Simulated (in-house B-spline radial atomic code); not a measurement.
# Cm5+: [Rn] 5f5

All numbers are computed (Dirac-Kohn-Sham PBE, spherical fractional occupations; Fermi nucleus of rms radius 5.81532 fm) with a B-spline radial code for spherical atoms, not measured.

Effective charges: Z_r = [3n² - l(l+1)]/(2<r>) from the radius, Z_e = n√(-2ε) from the energy, and Slater's rules. Values are occupation-weighted means over j. An effective charge above Z reflects the relativistic contraction of the inner shells.

```
shell  electrons   ε (eV)  <r> (bohr)     Z_r    Z_e  Slater
   1s          2  -128420     0.01281  117.09  97.15   95.70
   2s          2   -24432      0.0529  113.41  84.75   91.85
   2p          6   -20467     0.04974  100.53  77.57   91.85
   3s          2  -6299.6       0.138   97.83  64.55   84.75
   3p          6  -5189.3      0.1421   87.96  58.59   84.75
   3d         10    -4095      0.1312   80.06  52.05   74.85
   4s          2  -1691.7      0.2987   80.35  44.60   68.25
   4p          6  -1323.4      0.3211   71.62  39.45   68.25
   4d         10  -918.89      0.3352   62.64  32.87   56.85
   4f         14     -528      0.3279   54.89  24.92   45.45
   5s          2  -431.19      0.6135   61.13  28.15   38.35
   5p          6  -312.74      0.6865   53.17  23.97   38.35
   5d         10   -179.1      0.8001   43.12  18.14   24.85
   6s          2  -110.03       1.305   41.37  17.06   14.00
   6p          6  -78.834       1.549   34.21  14.44   14.00
   5f          5  -62.468       1.108   28.44  10.71   16.60
```

The least bound orbital is 5f7/2 at -61.77 eV, while the most diffuse is 6p3/2 (<r> = 1.612 bohr against 1.117 bohr): energy order and size order differ.

Spin-orbit splittings of the orbital energies (j = l + 1/2 above j = l - 1/2 when positive): 2p 4739 eV, 3p 1104 eV, 3d 218.5 eV, 4p 294.1 eV, 4d 53.3 eV, 4f 14.4 eV, 5p 73.55 eV, 5d 11.11 eV, 6p 14.03 eV, 5f 1.639 eV.

For the 1s electron the small component carries 14.1 % of the norm, the zero-frequency Breit interaction raises the level by 594.2 eV, self-energy by 417.7 eV, and vacuum polarisation lowers it by 111.1 eV.

The density falls to 0.001 bohr⁻³ at 3.172 bohr; Σ<r²> = 42.778 bohr² gives, by the non-relativistic formula and without the paramagnetism of open shells, a Langevin diamagnetic susceptibility of -33.88×10⁻⁶ cm³/mol.

Cost: the run behind this needed 2.4 s (wall time) on one thread (processor not recorded).
